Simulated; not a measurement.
The numbers below are computed, except where a source is named.
Cd4+, 44 electrons, occupied as [Kr] 4d8. Code: a radial shooting solver on a logarithmic mesh with Libxc functionals. Model: scalar-relativistic Kohn-Sham, LDA (Slater exchange, Perdew-Wang correlation), spin-polarised, spherical densities, finite nucleus; open shells are filled with parallel spins first (spin-orbit coupling, left out, can overturn this in heavy ions); Fermi nuclear charge, rms radius 4.6087 fm.

Unscreened Slater integrals over Kohn-Sham orbitals (hartree). They are taken over the spin-up orbitals.

integral,value
"F0(4d,4d)",0.78509
"F2(4d,4d)",0.39656
"F4(4d,4d)",0.26162
"F0(4d,4p)",0.85721
"F2(4d,4p)",0.43066
"G1(4d,4p)",0.54576
"G3(4d,4p)",0.33578
"F0(4d,4s)",0.88318
"G2(4d,4s)",0.40823
"F0(4p,4p)",0.95373
"F2(4p,4p)",0.50034
"F0(4p,4s)",0.99007
"G1(4p,4s)",0.67261
"F0(4s,4s)",1.0315

Derived for the open shells (J is the average intra-shell exchange parameter used in DFT+U). 4d: Racah B = F2/49 - 5 F4/441 = 0.005127 hartree, C = 35 F4/441 = 0.02076 hartree, C/B = 4.05, F4/F2 = 0.660, J = (F2 + F4)/14 = 0.04701 hartree.

Timing: the calculation behind this needed 0.18 s of wall time on one thread (processor not recorded).
